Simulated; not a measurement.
Reaction (redistribution): `C[S][Au]` + `[Cl][Sn][Br]` → `[Br][Au]` + `C[S][Sn][Cl]`

Gas-phase electronic energies from the program, PBE0-D4/def2-TZVP geometries. CCSD(T)/CBS adds triple-zeta CCSD(T) − MP2 to the extrapolated MP2 energy (def2 sets, frozen cores). DFT in def2-TZVPP. B3LYP here is the variant with VWN-RPA as its local correlation; programs differ in this. HSE06 is defined as in plane-wave codes. Elements past krypton have def2 core potentials. For Au, Br, Sn outer-core shells are correlated without core-valence functions, which leaves a few kJ/mol of doubt a bond. Scalar relativity is left out up to krypton. Each species was taken in one conformer, which may not be the lowest.

`C[S][Au]`:

Z-matrix (Å, degrees):
```
C
S 1 1.808
H 1 1.089 2 112.1
H 1 1.093 2 104.9 3 117.6
H 1 1.089 2 112.1 3 -124.8
Au 2 2.237 1 104.1 3 62.4
```

`[Cl][Sn][Br]`:

Z-matrix (Å, degrees):
```
Sn
Cl 1 2.363
Br 1 2.518 2 98.8
```

`[Br][Au]`:

Cartesian coordinates in Å:
```
Br 0.536 0.209 1.025
Au -0.536 -0.209 -1.025
```

`C[S][Sn][Cl]`:

Z-matrix (Å, degrees):
```
C
S 1 1.812
H 1 1.089 2 111.2
H 1 1.090 2 108.4 3 120.7
H 1 1.090 2 108.3 3 -120.7
Sn 2 2.411 1 109.9 3 -0.6
Cl 6 2.385 2 99.4 1 0.0
```

Problem. Is it downhill or uphill in electronic energy at CCSD(T)/CBS, and by how much? (An estimate is asked.)

Solution. Computed: Uphill: ΔE = +0.31 eV.

Problem. What do these levels give: B97M-V, r2SCANh-D4, PBE-QIDH, revPBE, B3LYP, r2SCAN0, HSE06, BHLYP, LC-ωPBE, CCSD/def2-SVP, CCSD(T)/def2-TZVPP, HF/def2-QZVPP? (Estimate.)

Solution. The calculation gave: B97M-V 0.25, r2SCANh-D4 0.34, PBE-QIDH 0.26, revPBE 0.39, B3LYP 0.32, r2SCAN0 0.29, HSE06 0.29, BHLYP 0.19, LC-ωPBE 0.16, CCSD/def2-SVP 0.22, CCSD(T)/def2-TZVPP 0.26, HF/def2-QZVPP -0.01 eV.

Largest T1 diagnostic among the species: 0.025, so the coupled-cluster value is less sure than usual.

In def2-TZVPP, CCSD(T) changes the Hartree–Fock value by +0.28 eV (the triples alone add +0.03 eV) and MP2 changes it by +0.42 eV. Leaving LDA and LC-ωPBE aside and taking each functional with its dispersion term where it has one, the values, not all of them listed here, spread over 0.21 eV, from BHLYP-D4 to r2SCAN-D4. At CCSD(T), def2-SVP lies −0.08 eV from the extrapolated value and def2-TZVPP −0.05 eV.

Wall times of runs on species here (2 to 7 atoms): PBE0-D4/def2-TZVPP single point (4 runs), 0.75 to 7.5 s each on 2 to 4 threads; CCSD(T)/def2-SVP single point (4 runs), 1.1 to 10 s each on 2 to 4 threads; r2SCAN-D4/def2-TZVPP single point (4 runs), 1.2 to 8.1 s each on 2 to 4 threads; CCSD(T)/def2-TZVPP single point (4 runs), 4.1 to 56 s each on 2 to 4 threads, plus one NVIDIA H100 GPU for one of the runs; PBE0-D4/def2-TZVP relaxation (4 runs), 5.5 to 57 s each on 2 to 4 threads; PBE0-D4/def2-TZVP vibrational analysis (3 runs), 13 to 69 s each on 2 to 4 threads. The processor was Arm Neoverse V1 (where recorded). Some hosts and some GPUs were shared, and the program was a development build.
